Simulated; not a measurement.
Species: neutral magnesium. Configuration: [He] 2s1.75 2p6 3s2 4s0.25 (fractional occupations, a model configuration). All-electron calculation, Dirac Kohn-Sham, LDA (Slater exchange, Perdew-Wang correlation), spin-unpolarised, spherical densities, point nucleus. Program: a radial shooting solver on a logarithmic mesh with Libxc functionals.

X-ray form factor f0, the Fourier transform of the density (f0(0) = 12):

sin(theta)/lambda (1/angstrom),f0 (electrons)
0.05,11.338
0.1,10.378
0.15,9.401
0.2,8.584
0.25,7.901
0.3,7.277
0.4,6.081
0.5,4.977
0.6,4.043
0.8,2.749
1,2.046
1.25,1.613
1.5,1.389
2,1.111

Cost: the calculation behind this took 0.1 s on one thread (processor not recorded).
